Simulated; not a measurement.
Reactions of C4H2F2Si (`C#C[Si](F)(F)C#C`).

Calculated with an electronic-structure code (gas phase, PBE0-D4/def2-TZVP geometries, no zero-point term in ΔE). CCSD(T)/CBS adds triple-zeta CCSD(T) − MP2 to the extrapolated MP2 energy (def2 sets, frozen cores). This one scheme is used for every species, atoms too. DFT in def2-TZVPP. Open shells (•) are unrestricted, without spin–orbit coupling. Spin–orbit coupling would lower the free atoms: a little for C, F, Si. Elements past krypton have def2 core potentials. For Hf, Sn outer-core shells are correlated without core-valence functions, so the limit isn't a true one: a few kJ/mol of doubt a bond, and 10 to 20 or more in all where bonds break to atoms. One conformer a species, not always the lowest.

```csv
reaction,ωB97M-V (kJ/mol),MP2/CBS(def2) (kJ/mol),PBE-D4 (kJ/mol)
`C#C[Si](F)(F)C#C` + H₂S → `C#CS` + `C#C[SiH](F)F`,82,83,71
`C#C[Si](F)(F)C#C` + H–F → `C#C[Si](F)(F)F` + `C#C`,-117,-108,-102
`C#C[Si](F)(F)C#C` + `C[SiH2]BS` → `C#CSB[SiH2]C` + `C#C[SiH](F)F`,114,90,86
`C#C[Si](F)(F)C#C` + `[NH2][SnH2][OH]` → `C#C[O][SnH2][NH2]` + `C#C[SiH](F)F`,89,104,76
`C#C[Si](F)(F)C#C` → 4 C• + 2 F• + 2 H• + Si•,4369,4564,4496
`C#C[Si](F)(F)C#C` → `F[Si]F` + `C#CC#C`,209,234,184
`C#C[Si](F)(F)C#C` + `Cl[Si](Cl)(Cl)Cl` → `C#C[Si](F)(F)Cl` + `C#C[Si](Cl)(Cl)Cl`,-4,-6,-5
`C#C[Si](F)(F)C#C` + `O[SiH3]` → `C#C[SiH](F)F` + `C#C[SiH2]O`,-3,-4,-2
`C#C[Si](F)(F)C#C` + `NCS` → `C#CSCN` + `C#C[SiH](F)F`,48,45,29
`C#C[Si](F)(F)C#C` + `[Cl][Hf]([Cl])([Cl])[Cl]` → `C#C[Si](F)(F)Cl` + `C#[C][Hf]([Cl])([Cl])[Cl]`,68,69,68
```

(1) Give the CCSD(T)/CBS values in the same order. (An estimate is asked.)

Largest T1 diagnostic: 0.015, for `F[Si]F`.

## Answers

(1) Computed: 85, -112, 116, 101, 4372, 224, -5, -3, 51, 69 kJ/mol.

Wall times of runs on species here (2 to 13 atoms): PBE-D4/def2-TZVPP single point (22 runs), 0.2 to 4.6 s each; B97M-V/def2-TZVPP single point (21 runs), 0.45 to 12 s each; PBE0-D4/def2-TZVP relaxation (22 runs), 0.6 to 95 s each; PBE0-D4/def2-TZVP vibrational analysis (21 runs), 1.2 s to 4.9 min each. They ran on 2 to 4 threads of various AMD EPYC, Arm Neoverse and Intel Xeon processors (where recorded). Some hosts were shared, and the program was a development build.
